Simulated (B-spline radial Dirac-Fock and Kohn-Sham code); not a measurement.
# Elastic scattering of 200 keV electrons by the free mendelevium atom

These are calculated numbers from a radial finite-basis atomic code; the model is relativistic (Dirac) partial waves in the static field of the Dirac-Fock atom with Furness-McCarthy exchange, without polarisation or absorption potentials.

| θ (°) | dσ/dΩ (a₀²/sr) | Sherman function |
| --- | --- | --- |
| 0 | 1490 | 0.000 |
| 1 | 156 | 0.000 |
| 2 | 27.6 | 0.000 |
| 3 | 8.09 | 0.000 |
| 5 | 1.60 | 0.000 |
| 7 | 0.522 | 0.000 |
| 10 | 0.157 | 0.000 |
| 15 | 0.0372 | 0.003 |
| 20 | 0.0131 | 0.009 |
| 25 | 0.00580 | 0.021 |
| 30 | 0.00299 | 0.036 |
| 40 | 0.00112 | 0.058 |
| 50 | 0.000572 | 0.044 |
| 60 | 0.000356 | -0.016 |
| 70 | 0.000247 | -0.108 |
| 80 | 0.000183 | -0.219 |
| 90 | 0.000141 | -0.336 |
| 100 | 0.000112 | -0.446 |
| 110 | 9.08e-05 | -0.540 |
| 120 | 7.52e-05 | -0.606 |
| 130 | 6.37e-05 | -0.632 |
| 140 | 5.53e-05 | -0.608 |
| 150 | 4.92e-05 | -0.527 |
| 160 | 4.52e-05 | -0.390 |
| 170 | 4.29e-05 | -0.208 |
| 180 | 4.21e-05 | 0.000 |

Q: What integrated cross sections go with this distribution?

A: The total elastic cross section is 0.740 a₀², the first transport cross section 0.00289 a₀² and the second, weighted with (3/2) sin²θ, 0.00626 a₀². The mean deflection is ⟨1 − cos θ⟩ = 0.00390, and 0.068 % of the collisions scatter beyond 90°.
